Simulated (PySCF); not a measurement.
# CH11GeNSi2: core ionisation energies

CH11GeNSi2.
Z-matrix (Å and degrees, PBE0-D3(BJ)/def2-SVP geometry), rows numbered from 1:
```
C 
Ge  1  1.9458
N   2  1.8647  1  108.59
Si  3  1.7476  2  118.69  1    35.26
Si  3  1.7476  2  120.43  1  -150.38
H   1  1.1000  2  109.63  3   177.31
H   1  1.0998  2  111.02  3   -63.20
H   1  1.0993  2  110.35  3    57.55
H   2  1.5407  1  111.67  3  -117.47
H   2  1.5448  1  110.67  3   120.22
H   4  1.4980  3  110.59  2    42.22
H   4  1.4973  3  112.61  2   -77.70
H   4  1.4944  3  109.00  2   161.83
H   5  1.4949  3  109.60  2   153.50
H   5  1.4988  3  113.07  2   -86.18
H   5  1.4952  3  109.33  2    33.69
```

The calculation used delta-SCF UKS SCAN, pcX-2 on the ionised atom, pcseg-1 elsewhere, spin-free X2C in PySCF. These are vertical core ionisation energies against the vacuum level, from separate self-consistent calculations with and without the core hole.

List the computed XPS lines with their assignment.

| atom(s) | bonded to | level | binding energy (eV) | 2p1/2 (eV) | count |
| --- | --- | --- | --- | --- | --- |
| Si4/Si5 | N and 3 H | Si 1s | 1846.78 | – | 2 |
| N3 | Ge and 2 Si | N 1s | 403.50 | – | 1 |
| C1 | 3 H and Ge | C 1s | 290.41 | – | 1 |
| Si4/Si5 | N and 3 H | Si 2p3/2 | 106.91 | 107.54 | 2 |

Express the binding energy of Si 1s of Si4/Si5 in atomic units and per mole.

1846.78 eV = 67.8679 Eh = 178187 kJ/mol.

Which photon wavelength matches the Si 1s of Si4/Si5 threshold?

λ = hc/E = 12398.42 eV Å / 1846.78 eV = 6.714 Å.

Topologically equivalent atoms share the value of their first member; where this conformer doesn't relate them by symmetry, their own values could differ. The 2p values aren't plain energy differences: one relaxed spin-free 2p hole is combined with a matrix within the shell (ground-state 2p orbital-energy differences and spin–orbit coupling). 2p3/2, the mean of its two sublevels, lies a third of the splitting below the shell's mean and 2p1/2 two thirds above it; the statistical areas are 2:1. 2p1/2 minus 2p3/2 (ligand field included): Si 0.62 eV. No level of germanium is listed. The structure is a single PBE0-D3(BJ)/def2-SVP conformer in the gas phase; no vibrational or solvent corrections.

Cost: the PySCF run behind this (16 atoms in its input) took 53 s on one thread (processor not recorded).
